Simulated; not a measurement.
CH$_{10}$F$_{2}$O$_{2}$Si$_{2}$, closed shell: at the end structure of a reaction step.

The input file, in.yaml:

```yaml
crystal:
  periodic: [false, false, false]
  atoms:
    - {symbol: Si, position_ang: [-1.867750, 0.805474, 0.976888]}
    - {symbol: Si, position_ang: [2.685503, -0.833754, -1.225541]}
    - {symbol: F, position_ang: [-2.787468, 1.577001, 2.018212]}
    - {symbol: F, position_ang: [-2.764312, 0.642091, -0.326141]}
    - {symbol: C, position_ang: [-0.325670, 1.706625, 0.601127]}
    - {symbol: H, position_ang: [-0.658593, -1.590437, -0.029802]}
    - {symbol: O, position_ang: [-1.555548, -0.678649, 1.586353]}
    - {symbol: H, position_ang: [1.932356, 0.247796, -1.907973]}
    - {symbol: O, position_ang: [-0.289466, -1.491827, -0.915521]}
    - {symbol: H, position_ang: [2.451730, -2.138484, -1.886265]}
    - {symbol: H, position_ang: [2.318109, -0.889399, 0.211006]}
    - {symbol: H, position_ang: [4.136798, -0.509114, -1.317185]}
    - {symbol: H, position_ang: [0.267138, 1.852609, 1.505910]}
    - {symbol: H, position_ang: [-0.548204, 2.683878, 0.168171]}
    - {symbol: H, position_ang: [0.265551, 1.132030, -0.114853]}
    - {symbol: H, position_ang: [-2.211507, -1.085303, 2.155613]}
    - {symbol: H, position_ang: [-1.048669, -1.430740, -1.499900]}
basis:
  gaussian: {orbitals: def2-TZVPP}
hamiltonian: {xc: {name: B2PLYP}}
```

Launched with

```bash
dft run in.yaml --threads 4 --pin off --events-out ev --progress --plain --max-ram 46080MiB --backend cuda --devices 0, --max-vram 37GiB
```

Output of the program:

```
Functional definition: B2PLYP
  name "B2PLYP"
  cite "Grimme, J. Chem. Phys. 124, 034108 (2006) doi:10.1063/1.2148954"
  cite "Becke, Phys. Rev. A 38, 3098 (1988) doi:10.1103/PhysRevA.38.3098"
  cite "Lee, Yang & Parr, Phys. Rev. B 37, 785 (1988) doi:10.1103/PhysRevB.37.785"
  parameter a = 0.53
  parameter c = 0.27
  exchange = (1 - a)*b88_x + a*exact_x
  correlation = (1 - c)*lyp_c + c*(mp2_os + mp2_ss)
2247 factors; integrals over basis functions are off by at most 1.0e-3 eV
mean field evaluation 1: about -26458.7431 eV, gradient 7.7e1 eV
mean field evaluation 2: about -26458.9077 eV, gradient 7.7e1 eV
mean field evaluation 4: about -26468.3777 eV, gradient 5.7e0 eV
mean field evaluation 8: about -26468.4644 eV, gradient 3.5e-1 eV
mean field evaluation 16: about -26468.4646 eV, gradient 1.6e-4 eV
mean field -26468.46458078 eV, -972.6981323739 hartree, gradient 4.8e-6 eV, S^2 0.000000; 0 other end points of the search recorded, 0 dependent functions left out
15 core orbitals not correlated: weight in the atoms' cores, before any rotation towards them, 1.000 or more for the frozen orbitals, at most 0.000 for the correlated occupied ones
reference -26468.46479819 eV, -972.6981403637 hartree; 24, 24 occupied and 340, 340 virtual orbitals, 2247 factors
second order -46.84635630 eV of doubles, -0.00000000 eV of singles
Total energy: -26481.11331439 eV, -973.1629647605 hartree
```

The lines “mean field evaluation” count trial sets of orbitals through the whole run, from several starts and some on an approximate energy, so they need not fall steadily or lie above the final value.

Time: 4.6 s of wall clock on 4 CPU threads of an AMD EPYC 7R13 and a share of one NVIDIA H100; the host was shared. Peak host memory: 1.6 GiB.
